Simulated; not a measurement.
Th III, configuration [Rn] 5f1 6d1. All-electron calculation, Dirac Kohn-Sham, RPBE, spin-unpolarised, spherical densities, point nucleus; open shells fill j = l - 1/2 first. Program: a radial shooting solver on a logarithmic mesh with Libxc functionals.

Radial electron density D(r) = 4 pi r^2 rho(r):

r (bohr)  D(r) (e/bohr)
0.00193           47.09
0.002247          55.91
0.002637          66.29
0.00307           77.07
0.003603          89.09
0.004194          100.7
0.004883          112.0
0.00573           122.6
0.00667           130.7
0.007765          136.0
0.009113          138.1
0.01061           136.6
0.01245           132.0
0.01449           126.5
0.01687           122.1
0.0198            121.5
0.02305           126.8
0.02705           138.8
0.03149           153.6
0.03666           167.0
0.04302           173.3
0.05008           168.8
0.0583            156.2
0.06842           142.8
0.07965           139.6
0.09347           149.5
0.1088            163.2
0.1267            166.4
0.1487            149.5
0.1731            122.3
0.2015            103.2
0.2364            104.2
0.2752            115.8
0.323             117.1
0.376             98.75
0.4378            71.05
0.5137            48.69
0.598             39.45
0.7018            35.75
0.817             30.74
0.9512            23.30
1.116             16.09
1.299             11.78
1.513             9.354
1.775             7.310
2.067             5.222
2.425             3.134
2.823             1.656
3.287            0.7750
3.857            0.3201
4.49             0.1299
5.227           0.04723
6.134           0.01314
7.141          0.002951
8.381         0.0004271

D(r) has 4 maxima, at r = 0.00919, 0.0434, 0.121, 0.303 bohr, and minima at 0.0186, 0.0765, 0.217 bohr, inside which lie 2.05, 10.90, 30.20 electrons.

Cost: the calculation behind this took 0.2 s on one thread (processor not recorded).
